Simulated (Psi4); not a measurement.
C$_{2}$F$_{2}$N, doublet, geometry from GFN2-xTB. Base run: SVWN/6-31G* (Psi4 1.11).

Here is a job for Psi4.
```
memory 2 GB

molecule {
0 2
  C     0.00264829   -0.06828774   -0.33519194
  C    -0.00792577    0.20437077    1.00315867
  F     1.10369101   -0.18963354   -1.05085347
  F    -1.08703009   -0.23997814   -1.05790539
  N    -0.01689762    0.43571527    2.13871848
}

set basis 6-31g*
set reference uks

energy('svwn')
print_variables()
```

Each row names what was changed in the base input (with any setting that the change needs).

| change | ΔE vs base (mEh) | point group used | SCF cycles |
|---|---|---|---|
| base | 0.000 | c1 | 10 |
| molecule keys = no_reorient | 0.000 | c1 | 10 |
| molecule keys = symmetry c1, no_reorient, no_com | 0.000 | c1 | 10 |
| molecule keys = symmetry c1 | 0.000 | c1 | 10 |
| jitter_ang = 0.002 | 0.355 | c1 | 12 |

Open shells are given as the SCF converged; they aren't shown to be the lowest states, and a large step between rows can be another state.
